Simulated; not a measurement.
Results of a calculation; reference values are marked as such.
All-electron atom: W+ in [Kr] 4d10 4f14 5s2 5p5.5 5d4 6s1 6d0.5 (fractional occupations, a model configuration).

Code: a radial shooting solver on a logarithmic mesh with Libxc functionals. Model: Dirac Kohn-Sham, LDA (Slater exchange, Perdew-Zunger correlation), spin-unpolarised, spherical densities, finite nucleus; open shells are shared between the two j in proportion to 2j + 1; Fermi nuclear charge, rms radius 5.3658 fm.

Energy parts (hartree):
| part | energy |
|---|---|
| total | -16152.6200 |
| kinetic | 18184.8393 |
| electron-nucleus | -40314.9988 |
| Hartree | 6292.6244 |
| exchange-correlation | -315.0849 |

Orbitals (lengths in bohr, moments of r in powers of bohr):
orbital     occ.  eigenvalue (hartree)      <r>       <r^4>
1s1/2          2             -2547.702  0.01836   5.836e-07
2s1/2          2             -439.8886  0.07700  0.00008729
2p1/2          2             -420.9211  0.06367  0.00005251
2p3/2          4             -371.2649  0.07163  0.00007648
3s1/2          2             -101.6390   0.2008    0.003230
3p1/2          2             -93.14652   0.1907    0.002847
3p3/2          4             -82.41214   0.2054    0.003761
3d3/2          4             -68.01856   0.1797    0.002552
3d5/2          6             -65.68185   0.1843    0.002778
4s1/2          2             -21.30715   0.4498     0.07603
4p1/2          2             -17.78166   0.4547     0.08298
4p3/2          4             -15.28545   0.4882      0.1100
4d3/2          4              -9.47325   0.5049      0.1414
4d5/2          6              -9.01318   0.5164      0.1546
4f5/2          6              -1.73134   0.6013      0.4828
4f7/2          8              -1.64877   0.6108      0.5195
5s1/2          2              -3.35190    1.064       2.382
5p1/2    1.83333              -2.29742    1.169       3.670
5p3/2    3.66667              -1.92692    1.271       5.166
5d3/2        1.6              -0.58205    1.831       28.55
5d5/2        2.4              -0.54998    1.892       32.71
5f5/2          0              -0.06536    9.239       14260
5f7/2          0              -0.06533    9.244       14280
6s1/2          1              -0.53726    2.831       122.6
6p1/2          0              -0.34228    3.479       294.0
6p3/2          0              -0.30661    3.778       406.3
6d3/2        0.2              -0.12649    6.662        3814
6d5/2        0.3              -0.12424    6.784        4071
7s1/2          0              -0.16516    6.824        3761
7d3/2          0              -0.05392    13.12       55080
7d5/2          0              -0.05296    13.32       58340

The highest occupied level is 6d5/2 at -3.381 eV. The configuration is held as typed, so some empty levels lie below it. The density falls to 0.001 e/bohr^3 at r = 4.32 bohr. Summed over all electrons, <r^2> = 75.54 bohr^2, which gives a Langevin (diamagnetic) susceptibility term of -59.8 x 10^-6 cm^3/mol. The electron density at the nucleus is 1.419e+06 e/bohr^3.

Timing: the run behind this took 0.33 s of wall time on one thread (processor not recorded).
